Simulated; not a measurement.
The numbers below are computed, except where a source is named.
All-electron atom: Lv0.625+ in [Rn] 5f14 6d(up 5, down 4.375) 7s2 7p4 (fractional occupations, a model configuration).

Code: a radial shooting solver on a logarithmic mesh with Libxc functionals. Model: scalar-relativistic Kohn-Sham, PBEsol, spin-polarised, spherical densities, point nucleus; open shells are filled with parallel spins first (spin-orbit coupling, left out, can overturn this in heavy ions).

Energy parts (hartree):
total: -51894.5214
kinetic: 73359.3957
electron-nucleus: -142620.1445
Hartree: 18089.3521
exchange-correlation: -723.1247

Orbitals (lengths in bohr, moments of r in powers of bohr):
orbital   occ.  eigenvalue (hartree)      <r^2>
1s up        1             -7885.753  0.0001203
1s down      1             -7885.752  0.0001203
2s up        1             -1637.635   0.001746
2s down      1             -1637.633   0.001746
2p up        3             -1179.864   0.001945
2p down      3             -1179.862   0.001945
3s up        1             -442.7743    0.01153
3s down      1             -442.7731    0.01153
3p up        3             -321.6717    0.01457
3p down      3             -321.6705    0.01457
3d up        5             -256.8621    0.01255
3d down      5             -256.8606    0.01255
4s up        1             -129.2874    0.05154
4s down      1             -129.2856    0.05154
4p up        3             -90.33316    0.06806
4p down      3             -90.33146    0.06806
4d up        5             -65.72765    0.07359
4d down      5             -65.72576    0.07358
4f up        7             -43.57883    0.06588
4f down      7             -43.57701    0.06588
5s up        1             -35.27772     0.1961
5s down      1             -35.27406     0.1961
5p up        3             -22.22333     0.2725
5p down      3             -22.21996     0.2725
5d up        5             -13.12848     0.3462
5d down      5             -13.12479     0.3461
5f up        7              -4.90164     0.4733
5f down      7              -4.89626     0.4728
6s up        1              -7.43837     0.7746
6s down      1              -7.42803     0.7739
6p up        3              -3.74673      1.226
6p down      3              -3.73088      1.224
6d up        5              -1.23339      2.205
6d down  4.375              -1.20938      2.180
7s up        1              -1.05230      4.063
7s down      1              -1.01435      4.012
7p up        3              -0.38977      8.868
7p down      1              -0.34238      9.153

The highest occupied level is 7p down at -9.317 eV. Spin moment in Bohr magnetons: 2.625.

The run behind this took 0.58 s of wall time on one thread (processor not recorded).
